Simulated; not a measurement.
Results of a calculation; reference values are marked as such.
Task: These are the eigenvalues of the occupied orbitals of an atom or ion with whole-number occupations (hartree). Level of theory: Dirac Kohn-Sham, BP86, spin-unpolarised, spherical densities, point nucleus (a radial shooting solver on a logarithmic mesh with Libxc functionals).

| orbital | eigenvalue |
|---|---|
| 1s1/2 | -4978.826 |
| 2s1/2 | -953.1748 |
| 2p1/2 | -920.5021 |
| 2p3/2 | -726.6484 |
| 3s1/2 | -245.7046 |
| 3p1/2 | -230.9347 |
| 3p3/2 | -185.5229 |
| 3d3/2 | -162.9076 |
| 3d5/2 | -154.0654 |
| 4s1/2 | -65.19552 |
| 4p1/2 | -58.43472 |
| 4p3/2 | -46.22264 |
| 4d3/2 | -35.70898 |
| 4d5/2 | -33.52150 |
| 4f5/2 | -19.67362 |
| 4f7/2 | -19.07418 |
| 5s1/2 | -15.22485 |
| 5p1/2 | -12.48293 |
| 5p3/2 | -9.38097 |
| 5d3/2 | -5.41166 |
| 5d5/2 | -4.95200 |
| 6s1/2 | -2.58234 |
| 6p1/2 | -1.78073 |
| 6p3/2 | -1.30397 |
| 5f5/2 | -0.69615 |
| 5f7/2 | -0.63667 |

Which element is it, and in what charge state? The configuration may be excited. Open shells, if any, fill j = l - 1/2 first.

Result: Z = 98, californium, charge +2: Cf2+ in [Rn] 5f10. The list shows which subshells hold electrons but not how many an open one holds; the 1s level, -4978.8 hartree, gives Z - s = 99.8 by -(Z - s)^2/2, which with screening and relativity narrows Z to a few neighbours, and the depths of the outer levels then fix element, charge and occupations together.

Time and hardware: the run behind this took 0.27 s (wall time) on one thread (processor not recorded).
